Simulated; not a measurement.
Series NbX4: gap (eV) at several levels, gas phase, relaxed structures. Core potentials for Nb in the def2 sets, no spin–orbit coupling. HOMO and LUMO are taken over both spins. Names give formal oxidation states. The structures are stationary points that may keep the symmetry of their start.

```csv
species,state,geometry,PBE-D4/def2-SVP,PBE-D4/def2-TZVP,r2SCAN-D4/def2-TZVP,PBE0-D4/def2-SVP,PBE0-D4/def2-TZVP
NbCl4,doublet,r2SCAN-D4/def2-SVP,0.30,0.30,0.68,2.68,2.63
NbH4,doublet,r2SCAN-D4/def2-TZVP,0.21,0.22,0.81,2.93,2.94
Nb(vinyl)4 (C8H12Nb),doublet,PBE0-D4/def2-SVP,0.49,0.50,0.85,2.51,2.52
Nb(OEt)4 (C8H20NbO4),doublet,r2SCAN-D4/def2-SVP,1.29,1.29,1.99,3.67,3.65
```

Task: Estimate the rows for NbF4 (doublet, PBE0-D4/def2-SVP geometry); Nb(NHMe)4 (C4H16N4Nb) (doublet, r2SCAN-D4/def2-SVP geometry).

Result: 
```tsv
species	state	geometry	PBE-D4/def2-SVP	PBE-D4/def2-TZVP	r2SCAN-D4/def2-TZVP	PBE0-D4/def2-SVP	PBE0-D4/def2-TZVP
NbF4	doublet	PBE0-D4/def2-SVP	1.35	1.38	1.87	3.98	4.01
Nb(NHMe)4 (C4H16N4Nb)	doublet	r2SCAN-D4/def2-SVP	1.37	1.35	2.06	3.97	3.92
```

Over the 6 species that have every level, the mean is 0.84 at PBE-D4/def2-SVP, 0.84 at PBE-D4/def2-TZVP, 1.38 at r2SCAN-D4/def2-TZVP, 3.29 at PBE0-D4/def2-SVP, 3.28 at PBE0-D4/def2-TZVP. Orbital gaps grow with the share of exact exchange and aren't one observable across functionals.

Cost: 57 timed runs behind this (inputs of 5 to 33 atoms) took 0.25 s to 2.9 min of wall time each (median 6.5 s), on 2 to 4 threads of various AMD EPYC, Arm Neoverse and Intel Xeon processors, plus one NVIDIA H100 GPU for 10 of the runs. The hosts and some GPUs were shared, and the program was a development build.
